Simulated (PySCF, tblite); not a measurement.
Isomers of C6H8F3N3, one GFN2-xTB conformer each. Single-point energies are computed at PBE0/pcSseg-1 (PySCF, gas phase, no added dispersion term), electronic only.

Question: Rank them by PBE0/pcSseg-1 energy, lowest first (kcal/mol).
A. `[CH3:1][CH:2]([CH3:3])[n:4]1[n:5][n:6][cH:7][c:8]1[C:9]([F:10])([F:11])[F:12]` with C1–C2–N4–N5 79°
B. `[CH3:1][CH2:2][CH2:3][n:4]1[n:5][cH:6][c:7]([C:8]([F:9])([F:10])[F:11])[n:12]1` with C1–C2–C3–N4 68°, C2–C3–N4–N5 84°
C. `[CH3:1][CH2:2][n:3]1[n:4][c:5]([CH3:6])[c:7]([C:8]([F:9])([F:10])[F:11])[n:12]1` with C1–C2–N3–N4 -89°
D. `[CH3:1][CH2:2][n:3]1[n:4][n:5][c:6]([C:7]([F:8])([F:9])[F:10])[c:11]1[CH3:12]` with C1–C2–N3–N4 91°
E. `[CH3:1][CH:2]([CH3:3])[n:4]1[n:5][cH:6][c:7]([C:8]([F:9])([F:10])[F:11])[n:12]1` with C1–C2–N4–N5 -119°

Answer: C (0.0), E (2.8), B (5.2), D (5.8), A (10.1).

Neighbours under 2.5 kcal/mol apart (CC(C)n1ncc(C(F)(F)F)n1 and CCCn1ncc(C(F)(F)F)n1; CCCn1ncc(C(F)(F)F)n1 and CCn1nnc(C(F)(F)F)c1C) can change places with a better method, another conformer or zero-point energy. GFN2-xTB itself gives, in the same order: 0.0, 2.6, 5.4, 4.4, 8.7. Both levels put the same isomer lowest; measured from each level's own lowest isomer, the values differ by up to 1.4 kcal/mol (CC(C)n1nncc1C(F)(F)F: 8.7 against 10.1).

Q: Which frontier levels, dipoles and rotational constants go with these structures?

A: 
```tsv
SMILES	HOMO (eV, PBE0/pcSseg-1)	LUMO (eV)	dipole (D)	A, B, C (MHz)
CCn1nc(C)c(C(F)(F)F)n1	-7.81	-0.47	3.18	1642, 613.5, 507.9
CC(C)n1ncc(C(F)(F)F)n1	-8.23	-0.62	3.36	1957, 526.9, 494.9
CCCn1ncc(C(F)(F)F)n1	-8.26	-0.69	3.35	1913, 525.4, 472.7
CCn1nnc(C(F)(F)F)c1C	-7.83	-0.39	6.40	1953, 584.7, 514.2
CC(C)n1nncc1C(F)(F)F	-8.01	-0.83	2.59	1326, 821.9, 624.4
```

Q: What happens when harmonic zero-point energies from GFN2-xTB frequencies are added?

A: 
| SMILES | ZPE (kcal/mol) | electronic (kcal/mol) | with ZPE (kcal/mol) |
| --- | --- | --- | --- |
| CCn1nc(C)c(C(F)(F)F)n1 | 90.3 | 0.0 | 0.0 |
| CC(C)n1ncc(C(F)(F)F)n1 | 90.7 | 2.8 | 3.3 |
| CCCn1ncc(C(F)(F)F)n1 | 91.0 | 5.2 | 5.9 |
| CCn1nnc(C(F)(F)F)c1C | 90.2 | 5.8 | 5.7 |
| CC(C)n1nncc1C(F)(F)F | 90.6 | 10.1 | 10.4 |

The zero-point energies span 0.8 kcal/mol. The lowest isomer stays, but the order above it changes.

Q: As an exercise, what shares would exp(−E/RT) give at 298.15 K from these electronic energies alone (no entropy, no degeneracies)?

A: RT = 0.592 kcal/mol: CCn1nc(C)c(C(F)(F)F)n1 99.1 %, CC(C)n1ncc(C(F)(F)F)n1 0.9 %, CCCn1ncc(C(F)(F)F)n1 under 0.1 %, CCn1nnc(C(F)(F)F)c1C under 0.1 %, CC(C)n1nncc1C(F)(F)F under 0.1 %.

Wall-clock times with 20 atoms in the input, where recorded: PBE0/pcSseg-1 NMR shielding in PySCF (5 runs), 52 s to 2.7 min each. They ran on one thread of Arm Neoverse V1 (where recorded). The times give a sense of scale. Some hosts were shared, so the times are rough.
